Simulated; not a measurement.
Spin states of [F5Si2]+, started from a rough xTB geometry. Each multiplicity (1, 3) was relaxed separately from this start (or a copy with other small noise):

```xyz
7

F      2.0912    -1.4403     0.0502
Si     1.2424    -0.1878    -0.0223
F      2.3020     0.9835     0.0131
Si    -1.0709     0.1365    -0.0003
F     -1.6142    -0.3509     1.3986
F     -1.3170     1.6227    -0.2527
F     -1.6335    -0.7638    -1.1867
```

Charge 1. Energies are electronic, without zero-point terms. Only these multiplicities were tried. The multiplicity alone is fixed; the spatial state is the one that the search reached.

Results with PBE0/def2-TZVP (unrestricted):

| state | ΔE (kcal/mol) | <S²> | point group | bonding | Hessian |
|---|---|---|---|---|---|
| singlet | 0.0 | 0.00 | C1 | same bonds | very flat minimum (lowest mode 5i cm⁻¹; its symmetry is not resolved) |
| triplet | 71.1 | 2.00 | Cs | complex of F3Si + F2Si (closest contact Si···Si 2.9 Å, total charge +1) | very flat minimum (lowest mode 17 cm⁻¹; its symmetry is not resolved) |

- singlet: Bond lengths (Å): F1–Si2 1.538, Si2–F3 1.537, Si2–Si4 2.412, Si4–F5 1.547, Si4–F6 1.546, Si4–F7 1.546; angles (°): F1–Si2–F3 114.1, F1–Si2–Si4 122.7, F3–Si2–Si4 123.2, Si2–Si4–F5 103.5, Si2–Si4–F6 103.8, Si2–Si4–F7 103.8, F5–Si4–F6 114.6, F5–Si4–F7 114.5 (the first ones only).
- triplet: Bonds (Å): F1–Si2 1.558, Si2–F3 1.558, Si4–F5 1.545, Si4–F6 1.547, Si4–F7 1.547; angles (°): F1–Si2–F3 118.1, F5–Si4–F6 115.5, F5–Si4–F7 115.5, F6–Si4–F7 115.1; closest contact between the pieces: Si2···Si4 2.89.

triplet: Which piece holds the charge and spin is not read from the run.
